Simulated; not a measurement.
Results of a calculation; reference values are marked as such.
Ba III, 54 electrons, occupied as [Xe] (the NIST ground configuration).

Level of theory: scalar-relativistic Kohn-Sham, PBE, spin-polarised, spherical densities, point nucleus (a radial shooting solver on a logarithmic mesh with Libxc functionals).

Energy parts (hartree):
total: -8135.0009
kinetic: 8588.2147
electron-nucleus: -19659.7526
Hartree: 3133.7232
exchange-correlation: -197.1862

Orbitals (lengths in bohr, moments of r in powers of bohr; r(90%) holds 90 % of the orbital's charge):
orbital  occ.  eigenvalue (hartree)  r(90%)
1s          2             -1369.754  0.0461
2s          2             -216.8909   0.170
2p          6             -194.5295   0.157
3s          2             -46.14601   0.429
3p          6             -38.97819   0.435
3d         10             -28.57118   0.417
4s          2              -9.42254   0.968
4p          6              -7.11065    1.04
4d         10              -3.75430    1.21
4f          0              -0.38040    2.73
5s          2              -1.68980    2.35
5p          6              -1.13582    2.76
5d          0              -0.47440    4.23
6s          0              -0.45354    5.55

The highest occupied level is 5p at -30.907 eV. Summed over all electrons, <r^2> = 43.99 bohr^2, which gives a Langevin (diamagnetic) susceptibility term of -34.8 x 10^-6 cm^3/mol. For comparison, the ionisation energy in NIST's Atomic Spectra Database is 35.844 eV (measured). In exact Kohn-Sham theory the highest level is minus the ionisation energy, but local and semilocal functionals leave it too shallow, through self-interaction and a potential that decays too fast; potentials with the right tail come closer. The density falls to 0.001 e/bohr^3 at r = 3.74 bohr.

Cost: the calculation behind this took 0.2 s (wall time) on one thread (processor not recorded).
